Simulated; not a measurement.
Input (wB97X-V/def2-TZVPD):

Input:
```yaml
crystal:
  periodic: [false, false, false]
  atoms:
    - {symbol: Ta, position_ang: [0.00000000, 0.00000000, 0.00000000]}
    - {symbol: O, position_ang: [-0.00000000, -0.00000000, -1.90186068]}
    - {symbol: H, position_ang: [-0.00000000, -0.00000000, -2.85548913]}
    - {symbol: O, position_ang: [0.00000000, 0.00000000, 1.90186068]}
    - {symbol: H, position_ang: [0.00000000, 0.00000000, 2.85548913]}
basis:
  gaussian:
    orbitals: def2-TZVPD
hamiltonian:
  xc: {name: wB97X-V}
total_charge: -1
magnetization: {spin_polarized: true, initial_magnetization: 2}
```

End of the output:

```
integrals: 0.08 GiB planned
869 factors; their error is unknown
integrals: 0.11 GiB planned
256 factors; integrals over basis functions are off by at most 3.7e-5 eV
mean field: 0.90 GiB planned
mean field evaluation 1: about -5677.2483 eV, gradient 1.7e1 eV
mean field evaluation 2: about -5677.4951 eV, gradient 1.9e1 eV
mean field evaluation 4: about -5678.5814 eV, gradient 7.2e-1 eV
mean field evaluation 8: about -5678.5953 eV, gradient 5.1e-2 eV
mean field evaluation 16: about -5678.6068 eV, gradient 4.6e-4 eV
mean field -5678.60677485 eV, -208.6849498777 hartree, gradient 3.2e-5 eV, S^2 2.030761; 3 other end points of the search recorded, 0 dependent functions left out
reference -5678.60677438 eV, -208.6849498604 hartree; 17, 15 occupied and 124, 126 virtual orbitals, 869 factors
Total energy: -5678.60677438 eV, -208.6849498604 hartree
```

This state (charge -1, triplet) is run at the relaxed geometry of the species with charge 0 and multiplicity 4.
